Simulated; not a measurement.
Calculated with an electronic-structure code (gas phase, PBE0-D4/def2-TZVP geometries, no zero-point term in ΔE). CBS: MP2 limit from def2 TZ/QZ plus the TZ coupled-cluster correction, frozen cores. Functionals use def2-TZVPP. def2 core potentials past Kr. For Se, Sn outer-core shells are correlated without core-valence functions, which leaves a few kJ/mol of doubt a bond. Scalar relativity is left out up to krypton. One conformer a species, not always the lowest.

Reaction (formal exchange of groups at a B–Se bond): `B[Se]C(C)O` + `[OH][SnH3]` → `[BH2][SnH2][OH]` + `CC(O)[SeH]`

CCSD(T)/CBS gives +122.4 kJ/mol.

Q: Another level gave +110.8 kJ/mol. Which?
A. ωB97M-V/def2-TZVPP
B. r2SCAN/def2-TZVPP
C. HF/def2-TZVPP
D. PBE0-D4/def2-TZVPP

A: C. HF/def2-TZVPP 110.8, r2SCAN 133.3, ωB97M-V 123.4, PBE0-D4 128.5 kJ/mol.

Largest T1 diagnostic among the species: 0.014.

In def2-TZVPP, CCSD(T) changes the Hartree–Fock value by +13.6 kJ/mol (the triples alone add +5.0 kJ/mol) and MP2 changes it by +18.5 kJ/mol. From PBE to PBE0 (25 % exact exchange), in def2-TZVPP and without D4, ΔE moves by −4.5 kJ/mol.

CCSD(T)/CBS has its own doubt, a few kJ/mol and more with outer-core shells, so smaller differences from it don't rank the levels.

Wall times of runs on species here (6 to 12 atoms): PBE0-D4/def2-TZVPP single point (4 runs), 0.8 to 3.7 s each; CCSD(T)/def2-TZVPP single point (4 runs), 9 s to 5.7 min each. They ran on 2 to 4 threads of Arm Neoverse V1 or Arm Neoverse V2. The hosts were shared, and the program was a development build.
